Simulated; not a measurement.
Reactions of CH₄BClN₂, SMILES `N=C(N)BCl`.

Computed with an electronic-structure code on PBE0-D4/def2-TZVP structures; ΔE is electronic, products minus reactants. CBS: MP2 limit from def2 TZ/QZ plus the TZ coupled-cluster correction, frozen cores. This one scheme is used for every species, atoms too. Functionals use def2-TZVPP. No spin–orbit coupling; open shells (•) take unrestricted orbitals. Spin–orbit coupling would lower the free atoms: a little for B, C, Cl. Each species was taken in one conformer, which may not be the lowest.

```tsv
reaction	B2PLYP (kJ/mol)	ωB97X-V (kJ/mol)	PBE0-D4 (kJ/mol)	CCSD(T)/CBS(def2) (kJ/mol)
`N=C(N)BCl` → `N=C(Cl)BN`	-37	-30	-31	-36
`N=C(N)BCl` + CH₄ → `CC(=N)BCl` + NH₃	34	32	37	24
`N=C(N)BCl` + H₂O → `N=C(N)BO` + HCl	-50	-48	-43	-43
`N=C(N)BCl` + H–F → `N=C(N)BF` + HCl	-58	-57	-49	-49
`N=C(N)BCl` + H₂S → `N=C(N)S` + `BCl`	37	37	37	41
`N=C(N)BCl` → B• + C• + Cl• + 4 H• + 2 N•	3373	3414	3435	3379
`N=C(N)BCl` + `O[SiH3]` → `N=C(N)O[SiH3]` + `BCl`	32	25	30	37
```

Largest T1 diagnostic: 0.014, for `N=C(N)BF`.

Wall times of runs on species here: PBE0-D4/def2-TZVP vibrational analysis (14 runs), 0.8 s to 3.2 min each. They ran on 2 to 4 threads of various AMD EPYC, Arm Neoverse and Intel Xeon processors (where recorded). Some shared hosts; development build.
